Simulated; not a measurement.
Cf2+, 96 electrons, occupied as [Rn] 5f10. Calculated with a radial shooting solver on a logarithmic mesh with Libxc functionals: Dirac Kohn-Sham, BLYP, spin-unpolarised, spherical densities, finite nucleus; open shells are shared between the two j in proportion to 2j + 1; Fermi nuclear charge, rms radius 5.84 fm (estimated from 0.836 A^(1/3) + 0.57 fm).

X-ray form factor f0, the Fourier transform of the density (f0(0) = 96):

sin(theta)/lambda (1/angstrom),f0 (electrons)
0.05,95.015
0.1,92.262
0.15,88.244
0.2,83.558
0.25,78.709
0.3,74.035
0.4,65.780
0.5,59.052
0.6,53.516
0.8,44.855
1,38.357
1.25,32.114
1.5,27.092
2,19.679

The calculation behind this took 0.18 s of wall time on one thread (processor not recorded).
